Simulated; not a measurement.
Fm V, configuration [Rn] 5f10.

Method: scalar-relativistic Kohn-Sham, RPBE, spin-polarised, spherical densities, point nucleus; open shells are filled with parallel spins first (spin-orbit coupling, left out, can overturn this in heavy ions); computed with a radial shooting solver on a logarithmic mesh with Libxc functionals.

Energy parts (hartree):
part                       energy
total                 -34731.3929
kinetic                42690.2828
electron-nucleus      -89464.5889
Hartree                12593.1604
exchange-correlation    -550.2472

Orbitals (lengths in bohr, moments of r in powers of bohr; <r^-3> diverges for s and p1/2; r(90%) holds 90 % of the orbital's charge):
1s up: occ. 1; eigenvalue (hartree) -5256.875; r(90%) 0.0224; <r^2> 0.0002038; <r^4> 1.227e-07
1s down: occ. 1; eigenvalue (hartree) -5256.875; r(90%) 0.0224; <r^2> 0.0002038; <r^4> 1.227e-07
2s up: occ. 1; eigenvalue (hartree) -1017.188; r(90%) 0.0788; <r^2> 0.003013; <r^4> 0.00001610
2s down: occ. 1; eigenvalue (hartree) -1017.187; r(90%) 0.0788; <r^2> 0.003013; <r^4> 0.00001610
2p up: occ. 3; eigenvalue (hartree) -815.5460; <r^-3> 68430; r(90%) 0.0789; <r^2> 0.002845; <r^4> 0.00001625
2p down: occ. 3; eigenvalue (hartree) -815.5452; <r^-3> 68430; r(90%) 0.0789; <r^2> 0.002845; <r^4> 0.00001625
3s up: occ. 1; eigenvalue (hartree) -264.7749; r(90%) 0.191; <r^2> 0.01936; <r^4> 0.0005669
3s down: occ. 1; eigenvalue (hartree) -264.7522; r(90%) 0.191; <r^2> 0.01936; <r^4> 0.0005669
3p up: occ. 3; eigenvalue (hartree) -209.9373; <r^-3> 17160; r(90%) 0.204; <r^2> 0.02161; <r^4> 0.0007310
3p down: occ. 3; eigenvalue (hartree) -209.9128; <r^-3> 17170; r(90%) 0.204; <r^2> 0.02161; <r^4> 0.0007309
3d up: occ. 5; eigenvalue (hartree) -168.8897; <r^-3> 1750; r(90%) 0.193; <r^2> 0.01815; <r^4> 0.0005720
3d down: occ. 5; eigenvalue (hartree) -168.8704; <r^-3> 1750; r(90%) 0.193; <r^2> 0.01815; <r^4> 0.0005719
4s up: occ. 1; eigenvalue (hartree) -71.91527; r(90%) 0.399; <r^2> 0.08779; <r^4> 0.01099
4s down: occ. 1; eigenvalue (hartree) -71.90107; r(90%) 0.399; <r^2> 0.08780; <r^4> 0.01099
4p up: occ. 3; eigenvalue (hartree) -54.09381; <r^-3> 4717; r(90%) 0.439; <r^2> 0.1054; <r^4> 0.01610
4p down: occ. 3; eigenvalue (hartree) -54.08240; <r^-3> 4716; r(90%) 0.439; <r^2> 0.1054; <r^4> 0.01609
4d up: occ. 5; eigenvalue (hartree) -38.45383; <r^-3> 445.5; r(90%) 0.464; <r^2> 0.1139; <r^4> 0.01977
4d down: occ. 5; eigenvalue (hartree) -38.44087; <r^-3> 445.4; r(90%) 0.464; <r^2> 0.1139; <r^4> 0.01975
4f up: occ. 7; eigenvalue (hartree) -22.64237; <r^-3> 102.8; r(90%) 0.467; <r^2> 0.1078; <r^4> 0.02008
4f down: occ. 7; eigenvalue (hartree) -22.62093; <r^-3> 102.8; r(90%) 0.467; <r^2> 0.1077; <r^4> 0.02003
5s up: occ. 1; eigenvalue (hartree) -17.91069; r(90%) 0.797; <r^2> 0.3581; <r^4> 0.1787
5s down: occ. 1; eigenvalue (hartree) -17.84364; r(90%) 0.796; <r^2> 0.3572; <r^4> 0.1777
5p up: occ. 3; eigenvalue (hartree) -12.21022; <r^-3> 1217; r(90%) 0.912; <r^2> 0.4636; <r^4> 0.3047
5p down: occ. 3; eigenvalue (hartree) -12.12464; <r^-3> 1223; r(90%) 0.911; <r^2> 0.4622; <r^4> 0.3031
5d up: occ. 5; eigenvalue (hartree) -6.84898; <r^-3> 97.06; r(90%) 1.07; <r^2> 0.6215; <r^4> 0.5766
5d down: occ. 5; eigenvalue (hartree) -6.75073; <r^-3> 97.57; r(90%) 1.07; <r^2> 0.6204; <r^4> 0.5759
5f up: occ. 7; eigenvalue (hartree) -1.93435; <r^-3> 12.75; r(90%) 1.59; <r^2> 1.233; <r^4> 2.836
5f down: occ. 3; eigenvalue (hartree) -1.83938; <r^-3> 12.61; r(90%) 1.61; <r^2> 1.266; <r^4> 3.052
6s up: occ. 1; eigenvalue (hartree) -3.90962; r(90%) 1.72; <r^2> 1.652; <r^4> 3.863
6s down: occ. 1; eigenvalue (hartree) -3.82772; r(90%) 1.73; <r^2> 1.672; <r^4> 3.968
6p up: occ. 3; eigenvalue (hartree) -2.50600; <r^-3> 209.1; r(90%) 2.14; <r^2> 2.509; <r^4> 9.143
6p down: occ. 3; eigenvalue (hartree) -2.44941; <r^-3> 202.4; r(90%) 2.16; <r^2> 2.559; <r^4> 9.530

The highest occupied level is 5f down at -50.052 eV. Summed over all electrons, <r^2> = 44.49 bohr^2, which gives a Langevin (diamagnetic) susceptibility term of -35.2 x 10^-6 cm^3/mol. For comparison, the ionisation energy in NIST's Atomic Spectra Database is 55 eV (theoretical). In exact Kohn-Sham theory the highest level is minus the ionisation energy, but local and semilocal functionals leave it too shallow, through self-interaction and a potential that decays too fast; potentials with the right tail come closer.

Run time: the run behind this needed 0.4 s on one thread (processor not recorded).
